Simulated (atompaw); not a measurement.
# Pseudopotential generation for Bk (Z = 97): PAW (atompaw), PBE, non-relativistic.

The input file (atompaw 4.2.0.5):

```
Bk 97
GGA-PBE loggrid 2001 logderivrange -5 5 251
7 7 6 5 0 0
7 0 1.5
7 1 0
6 2 0.5
5 3 9
0 0 0
c
c
c
c
c
v
v
c
c
c
c
v
v
c
c
c
v
c
v
3
3.00 2.25 3.00 1.65
n
n
y
2.3
n
y
-0.15
n
custom polynom vanderbiltortho sinc
4 1 troulliermartins
2.05
3.00
2.75
3.00
3.00
3.00
1.65
1.65
PWSCFOUT
UPFDX 0.0125d0 UPFXMIN -7.d0 UPFZMESH 97.d0
END
```

Command:

```bash
atompaw < Bk.input > Bk.log
```

Output (summary file):

```
Completed calculations for Bk (AE)

 Exchange-correlation type: GGA, Perdew-Burke-Ernzerhof

 Radial integration grid is logarithmic
 r0 =   7.1773326E-05 h =   6.9620126E-03   n =      2001 rmax =   8.0000000E+01

 Non-relativistic calculation

 AEatom converged in  39 iterations
   nz     =  97.00
   delta  =       3.038596948164E-17

 All Electron Orbital energies:
  n  l      occupancy      energy
  1  0      2.0000000E+00 -8.2414153E+03
  2  0      2.0000000E+00 -1.4445668E+03
  3  0      2.0000000E+00 -3.7005880E+02
  4  0      2.0000000E+00 -9.5609425E+01
  5  0      2.0000000E+00 -2.0631173E+01
  6  0      2.0000000E+00 -2.6700555E+00
  7  0      1.5000000E+00 -2.1871475E-01
  2  1      6.0000000E+00 -1.4001868E+03
  3  1      6.0000000E+00 -3.4809357E+02
  4  1      6.0000000E+00 -8.5273744E+01
  5  1      6.0000000E+00 -1.6493153E+01
  6  1      6.0000000E+00 -1.5612703E+00
  7  1      0.0000000E+00 -8.5858327E-02
  3  2      1.0000000E+01 -3.0705479E+02
  4  2      1.0000000E+01 -6.5950003E+01
  5  2      1.0000000E+01 -9.1877507E+00
  6  2      5.0000000E-01 -1.4321816E-01
  4  3      1.4000000E+01 -3.9016897E+01
  5  3      9.0000000E+00 -7.5732091E-01

 Total energy
   Total                    :   -58209.11282955589559

 ---
 Completed calculations for Bk (SC)

 Exchange-correlation type: GGA, Perdew-Burke-Ernzerhof

 Radial integration grid is logarithmic
 r0 =   7.1773326E-05 h =   6.9620126E-03   n =      2001 rmax =   8.0000000E+01

 Non-relativistic calculation

 SCatom converged in   1 iterations
   nz     =  97.00
   delta  =       3.431517541352E-17

 Valence Electron Orbital energies:
  n  l      occupancy      energy
   6  0      2.0000000E+00 -2.6700555E+00
   7  0      1.5000000E+00 -2.1871475E-01
   6  1      6.0000000E+00 -1.5612703E+00
   7  1      0.0000000E+00 -8.5858327E-02
   6  2      5.0000000E-01 -1.4321816E-01
   5  3      9.0000000E+00 -7.5732091E-01

 Total energy
   Total                    :   -58209.11282955478237
   Valence                  :    -1134.01536554750237

 PAW parameters:
       lmax =            3
         rc =    3.0128780282955314
        irc =         1530
   rc_shape =    2.2647070014892208
    rc_vloc =    3.0128780282955314
    rc_core =    1.6555663643836696
   Vloc: Norm-conserving Troullier-Martins with l= 4;e=   1.0000E+00
   Projector type: polynomial pseudization + Vanderbilt ortho.
   Sinc^2 compensation charge shape zeroed at   2.2647E+00

 Number of basis functions     8
 No.   n  nodes  l      Energy         Cp coeff         Occ
  1    6    5    0   -0.2670055E+01  0.1269132E+01  0.2000000E+01
  2    7    6    0   -0.2187148E+00  0.2248343E+02  0.1500000E+01
  3    6    4    1   -0.1561270E+01  0.2654256E+01  0.6000000E+01
  4    7    5    1   -0.8585833E-01  0.1002504E+03  0.0000000E+00
  5    6    3    2   -0.1432182E+00  0.4737241E+01  0.5000000E+00
  6  999    4    2    0.2300000E+01  0.1430362E+01  0.0000000E+00
  7    5    1    3   -0.7573209E+00  0.4314792E+02  0.9000000E+01
  8  999    2    3   -0.1500000E+00  0.1148404E+03  0.0000000E+00

 Eigenvalues of overlap operator (in the basis of projectors):
    1        4.43453819E-01
    2        1.02461344E+00
    3        2.49131971E+00
    4        3.29503882E+00
    5        2.34344252E+01
    6        4.61154480E+01
    7        2.62921630E+02
    8        7.95515436E+02

 Orbital leakage outside PAW augmentation regions
   orb  is_core?  %out_of_sphere
   1 0    T           0.00
   2 0    T           0.00
   3 0    T          -0.00
   4 0    T           0.00
   5 0    T           0.00
   6 0    F           1.27
   7 0    F          89.01
   2 1    T           0.00
   3 1    T           0.00
   4 1    T           0.00
   5 1    T           0.00
   6 1    F           4.39
   7 1    F          96.56
   3 2    T          -0.00
   4 2    T          -0.00
   5 2    T           0.00
   6 2    F          49.41
   4 3    T          -0.00
   5 3    F           0.74

 Summary of PAW energies
   Total valence energy     :  -1134.01536779135972
   Smooth energy            :     59.60575825069489
   One center               :  -1193.62112604205458
   Smooth kinetic           :     58.64059333277577
   Vloc energy              :      1.58771304708829
   Smooth exch-corr         :    -18.13346822981755
   One-center xc            :   -932.09872281529431
```

The run took about 1 s on one core of a shared server CPU.
